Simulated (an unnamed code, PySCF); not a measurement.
C2H3ClF2Si. Atoms are numbered in the order given.

```xyz
9

F     -2.4384    -1.0769    -0.8767
C     -2.3375     0.0586    -0.1693
C     -1.1630     0.5290     0.2830
Si     0.4716    -0.2925    -0.0240
F      0.8941    -1.2112     1.2615
Cl     1.9011     1.1955    -0.2009
H     -3.3241     0.5323    -0.0189
H     -1.2012     1.4689     0.8568
H      0.5057    -1.1630    -1.2326
```

Coordinates come from a PBE-D3(BJ)/def2-SVP optimisation. The structure was generated by enumeration; whether it is a known compound was not checked. One conformer was computed; it need not be the lowest.

Vertical ionisation energy (IE) and electron affinity (EA) in eV. Rows of orbital energies are one-electron estimates. Where ΔSCF, EOM or ADC give a negative EA the extra electron is unbound and the value depends on the basis.

| level | IE | EA |
|---|---|---|
| −ε(HOMO), −ε(LUMO), ωB97X/def2-TZVP (PySCF) | 10.78 | -0.94 |
| −ε(HOMO), −ε(LUMO), PBE/def2-TZVP (PySCF) | 7.15 | 2.19 |
| ΔSCF, PBE0/def2-SVPD (unnamed code), final states of multiplicity 2 and 2 | 10.66 | -0.49 |
| ΔSCF, PBE/def2-SVPD (unnamed code), final states of multiplicity 2 and 2 | [?] | [?] |

Problem. What belongs in the gaps? (The exact figures need the calculation; the answer reports its results.)

Solution. 
- ΔSCF, PBE/def2-SVPD (unnamed code), final states of multiplicity 2 and 2, IE: 10.30
- ΔSCF, PBE/def2-SVPD (unnamed code), final states of multiplicity 2 and 2, EA: -0.44

Problem. What vertical singlet–triplet gap does ΔSCF give with PBE0/def2-SVPD (unnamed code) and with PBE/def2-SVPD (unnamed code)? (The exact figures need the calculation; the answer reports its results.)

Solution. 4.00 and 4.12 eV (triplet above singlet where positive).
